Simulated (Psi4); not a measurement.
C$_{4}$H$_{9}$ (SMILES [CH2]C(C)C), doublet, geometry from GFN2-xTB; SVWN/6-31G* in Psi4 1.11.

This input is right and runs as meant.

Here is a job for Psi4.
```
memory 2 GB

molecule mol {
0 2
C     0.003439    0.027079    0.361454
H     0.015932   -0.103994    1.460740
C     0.004758    1.469200    0.052254
H    -0.916486    2.009553   -0.040817
H     0.927240    2.010720   -0.021015
C     1.258108   -0.663273   -0.184308
H     1.281254   -0.593485   -1.269536
H     2.155230   -0.192930    0.210943
H     1.267336   -1.714521    0.094906
C    -1.265273   -0.656331   -0.157797
H    -1.312066   -0.584133   -1.242124
H    -1.273172   -1.708168    0.119181
H    -2.151458   -0.183086    0.258102
}

set {
  basis 6-31g*
  reference uks
}

energy('svwn')
print_variables()
```

It converges to -156.88260 Eh.

Edit:
```diff
+units bohr
 }
```

Q: What does the program do after this edit?

A: Units bohr was typed over coordinates in ångström. The run ends without an error, but with the wrong result: -147.70177 Eh against -156.88260 Eh for the correct input (9.18 Eh). Signs: nuclear repulsion 240.36 Eh in place of 127.19 Eh.

Edit:
```diff
-energy('svwn')
+energy('swn')
 print_variables()
```

Q: What happens when this is run?

A: The functional is misspelt as swn. The program stops before any SCF cycle: `psi4.driver.p4util.exceptions.MissingMethodError: Method=swn is not available for any derivative level. Did you mean? scf svwn scan`.

Edit:
```diff
 0 2
-C     0.003439    0.027079    0.361454
-H     0.015932   -0.103994    1.460740
-C     0.004758    1.469200    0.052254
-H    -0.916486    2.009553   -0.040817
-H     0.927240    2.010720   -0.021015
-C     1.258108   -0.663273   -0.184308
-H     1.281254   -0.593485   -1.269536
-H     2.155230   -0.192930    0.210943
-H     1.267336   -1.714521    0.094906
-C    -1.265273   -0.656331   -0.157797
-H    -1.312066   -0.584133   -1.242124
-H    -1.273172   -1.708168    0.119181
-H    -2.151458   -0.183086    0.258102
+C     0.00343895    0.02707874    0.36145372
+H     0.01593184   -0.10399431    1.46074042
+C     0.00475813    1.46920007    0.05225443
+H    -0.91648563    2.00955334   -0.04081729
+H     0.92724045    2.01071965   -0.02101528
+Cc     1.25810793   -0.66327342   -0.18430821
+H     1.28125383   -0.59348488   -1.26953638
+H     2.15523034   -0.19293024    0.21094343
+H     1.26733551   -1.71452144    0.09490627
+C    -1.26527340   -0.65633136   -0.15779662
+H    -1.31206581   -0.58413275   -1.24212382
+H    -1.27317201   -1.70816785    0.11918081
+H    -2.15145821   -0.18308581    0.25810204
 }
```

Q: What happens when this is run?

A: The element symbol of atom 6 was typed as Cc. The program stops before any SCF cycle: `qcelemental.exceptions.NotAnElementError: Cc`.

Edit:
```diff
 0 2
-C     0.003439    0.027079    0.361454
-H     0.015932   -0.103994    1.460740
-C     0.004758    1.469200    0.052254
-H    -0.916486    2.009553   -0.040817
-H     0.927240    2.010720   -0.021015
-C     1.258108   -0.663273   -0.184308
-H     1.281254   -0.593485   -1.269536
-H     2.155230   -0.192930    0.210943
-H     1.267336   -1.714521    0.094906
-C    -1.265273   -0.656331   -0.157797
-H    -1.312066   -0.584133   -1.242124
-H    -1.273172   -1.708168    0.119181
-H    -2.151458   -0.183086    0.258102
+C     0.00649867    0.05117140    0.68304854
+H     0.03010681   -0.19652076    2.76039933
+C     0.00899156    2.77638575    0.09874656
+H    -1.73190684    3.79750545   -0.07713350
+H     1.75223050    3.79970945   -0.03971312
+C     2.37747942   -1.25340511   -0.34829204
+H     2.42121883   -1.12152388   -2.39907606
+H     4.07279508   -0.36458531    0.39862531
+H     2.39491702   -3.23997596    0.17934686
+C    -2.39102020   -1.24028652   -0.29819240
+H    -2.47944504   -1.10385092   -2.34727383
+H    -2.40594641   -3.22796941    0.22521909
+H    -4.06566679   -0.34598204    0.48774217
 }
```

Q: Predict the outcome of the edited job.

A: Coordinates in bohr were typed where the program reads ångström. The run doesn't converge: `Could not converge SCF iterations in 100 iterations.`.
